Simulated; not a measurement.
`CC(C)S` + `B[TeH]` → `B[Te]C` + `CCS`  (substitution at a C–C bond)

Isolated molecules relaxed with PBE0-D4/def2-TZVP; ΔE leaves out vibrations. CBS: MP2 limit from def2 TZ/QZ plus the TZ coupled-cluster correction, frozen cores. DFT in def2-TZVPP. def2 core potentials past Kr. For Te outer-core shells are correlated without core-valence functions, which leaves a few kJ/mol of doubt a bond. Each species was taken in one conformer, which may not be the lowest.

`CC(C)S`:

```xyz
12

C     0.289   -1.220    0.445
C     0.401    0.280    0.242
C    -0.125    0.720   -1.112
S    -0.372    1.209    1.606
H     0.691   -1.521    1.412
H    -0.757   -1.537    0.400
H     0.832   -1.753   -0.342
H     1.452    0.574    0.330
H     0.414    0.209   -1.915
H    -1.185    0.472   -1.211
H    -0.016    1.796   -1.249
H    -1.625    0.771    1.393
```

`B[TeH]`:

```xyz
5

B     0.189   -0.172    0.677
Te   -0.309   -0.627   -1.310
H     0.221    0.957    1.050
H     0.431   -1.099    1.385
H    -0.532    0.942   -1.802
```

`B[Te]C`:

Cartesian coordinates in Å:
```
B -0.075 0.924 1.540
Te 1.358 0.234 0.191
C 0.067 -0.731 -1.220
H -1.230 0.702 1.339
H 0.314 1.531 2.488
H 0.192 -0.262 -2.193
H -0.956 -0.613 -0.869
H 0.329 -1.786 -1.276
```

`CCS`:

```xyz
9

C     0.136    0.099    0.948
C     0.279   -0.417   -0.467
S    -0.245    0.759   -1.743
H     0.690    1.030    1.082
H     0.514   -0.635    1.666
H    -0.911    0.295    1.190
H     1.328   -0.614   -0.705
H    -0.259   -1.357   -0.607
H    -1.532    0.840   -1.365
```

| level | ΔE (kJ/mol) | difference from CCSD(T)/CBS |
| --- | --- | --- |
| BLYP-D4 | -7.6 | -1.8 |
| PBE0-D4 | -2.9 | 2.9 |
| BHLYP-D4 | -1.7 | 4.1 |
| ωB97M-V | -0.8 | 5.0 |
| r2SCAN | -4.0 | 1.8 |
| r2SCANh | -3.1 | 2.7 |
| RPA@PBE/def2-TZVPP | -1.1 | 4.7 |
| HF/def2-SVP | 13.6 | 19.4 |
| MP2/def2-QZVPP | -6.7 | -0.9 |
| SCS-MP2/def2-QZVPP | -6.3 | -0.5 |
| CCSD(T)/CBS | -5.8 | 0 |

Problem. What do rigid-rotor, harmonic-oscillator terms from PBE0-D4/def2-TZVP frequencies (298.15 K, 1 bar) make of the CCSD(T)/CBS value? (Best estimate.)

Solution. Computed: ΔZPE = +5.2 kJ/mol, ΔH = +0.5 kJ/mol, ΔS = 17 J/(mol·K), ΔG = -4.7 kJ/mol.

Largest T1 diagnostic among the species: 0.015.

Leaving LDA and LC-ωPBE aside and taking each functional with its dispersion term where it has one, the values, not all of them listed here, spread over 8.0 kJ/mol, from BLYP-D4 to B97M-V. LDA lies +13.0 kJ/mol from PBE without D4. From BLYP to BHLYP (50 % exact exchange), in def2-TZVPP and without D4, ΔE moves by +9.1 kJ/mol.

CCSD(T)/CBS has its own doubt, a few kJ/mol and more with outer-core shells, so smaller differences from it don't rank the levels.

Wall times of runs on species here (5 to 12 atoms): BLYP-D4/def2-TZVPP single point (4 runs), 0.95 to 1.5 s each on 2 to 4 threads; PBE0-D4/def2-TZVPP single point (4 runs), 1.1 to 1.8 s each on 2 to 4 threads; CCSD(T)/def2-SVP single point (4 runs), 0.8 to 2.4 s each on 2 to 4 threads; PBE0-D4/def2-TZVP relaxation (4 runs), 7 to 22 s each on 2 to 4 threads; CCSD(T)/def2-TZVPP single point (4 runs), 10 to 59 s each on 2 to 4 threads; CCSD(T)/def2-QZVPP single point, 7.5 min on 2 threads. They ran on various Arm Neoverse and Intel Xeon processors (where recorded). Some hosts were shared, and the program was a development build.
